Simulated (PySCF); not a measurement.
Can point charges reproduce the dipole moment of `FC(F)(F)C1=C[SiH2]C=C1`?

Coordinates (PBE0-D3(BJ)/def2-SVP, Å) and charges (e) from the PBE0/pcSseg-1 density (PySCF):

```
atom       x       y       z  Mulliken      IAO  Hirshfeld  ESP-fitted
  F1   2.367   0.041   1.559   -0.2699  -0.2814    -0.0957     -0.1795
  C2   2.067   0.210   0.265   +0.9462  +0.8048    +0.2550     +0.4984
  F3   2.710  -0.748  -0.412   -0.2698  -0.2811    -0.0960     -0.1798
  F4   2.565   1.384  -0.117   -0.2635  -0.2746    -0.0800     -0.1724
  C5   0.584   0.117   0.045   -0.4277  -0.0481    -0.0342     +0.0427
  C6  -0.161   1.102  -0.492   -0.2880  -0.4140    -0.1337     -0.3658
 Si7  -1.930   0.472  -0.524   +0.7408  +0.7574    +0.3393     +0.5223
  C8  -1.441  -1.170   0.236   -0.3587  -0.4290    -0.1371     -0.3726
  C9  -0.110  -1.131   0.445   -0.0168  -0.1324    -0.0432     -0.1485
 H10   0.277   2.051  -0.806   +0.1113  +0.1742    +0.0501     +0.1825
 H11  -2.855   1.286   0.320   -0.0663  -0.1008    -0.0649     -0.0900
 H12  -2.495   0.367  -1.903   -0.0667  -0.1009    -0.0648     -0.0895
 H13  -2.045  -2.041   0.497   +0.1253  +0.1655    +0.0533     +0.1865
 H14   0.465  -1.954   0.883   +0.1037  +0.1605    +0.0519     +0.1657
```

Question: Compute μ = Σ q r for each scheme (1 e·Å = 4.803 D) and compare with the dipole of the full density.

Answer: The full density gives (-2.19, -0.16, -0.31) D, 2.22 D in size; dipole vectors point from the negative to the positive end.

```tsv
scheme	μx	μy	μz	size (D)	share of the full size (%)	angle to the full dipole (°)
Mulliken	-4.93	0.51	-1.04	5.06	228	11
IAO	-4.49	0.35	-0.91	4.60	207	9
Hirshfeld	-1.63	0.07	-0.30	1.66	75	7
ESP-fitted	-2.25	-0.16	-0.32	2.28	103	0
```

Question: Which set comes closest?

Answer: Length of the difference vector: ESP-fitted 0.06 D, Hirshfeld 0.61 D, IAO 2.43 D, Mulliken 2.91 D. Closest: ESP-fitted. ESP charges are fitted to the potential around the molecule, whose slowest-falling term is the dipole's. The schemes that divide the density aren't constrained to reproduce the dipole.

Question: What is left for the Hirshfeld atoms' own dipoles?

Answer: The Hirshfeld atoms' densities add up to the full density, so μ = Σ q r + Σ (atomic dipoles). The atomic dipoles sum to (-2.19, -0.16, -0.31) − (-1.63, 0.07, -0.30) = (-0.56, -0.23, -0.01) D, 0.61 D in size.

Question: With the origin at the mean of the coordinates, (0.000, -0.001, 0.000) Å, which are the largest single terms, by size, of the Hirshfeld dipole along the direction of the full one?

Answer: Si7 +3.17, C2 -2.56, F3 +1.18, F1 +1.18, F4 +1.01 D; all 14 atoms together +1.65 D. The single terms depend on the origin, their sum doesn't.

Question: Give the size of the full dipole in other units.

Answer: 2.22 D = 0.873 au = 0.462 e·Å = 7.40 × 10⁻³⁰ C·m.

Geometry: PBE0-D3(BJ)/def2-SVP; no solvent, vibrations or thermal averaging.

The values belong to the conformer `[F:1][C:2]([F:3])([F:4])[C:5]1=[CH:6][SiH2:7][CH:8]=[CH:9]1`: F1–C2–C5–C6 121°.

Time and hardware: the PBE0/pcSseg-1 NMR shielding run behind this (14 atoms in its input) took 25 s of wall time on one thread of Arm Neoverse V2, with a peak memory of 1 GiB. The host was shared with other jobs, which can slow a run.
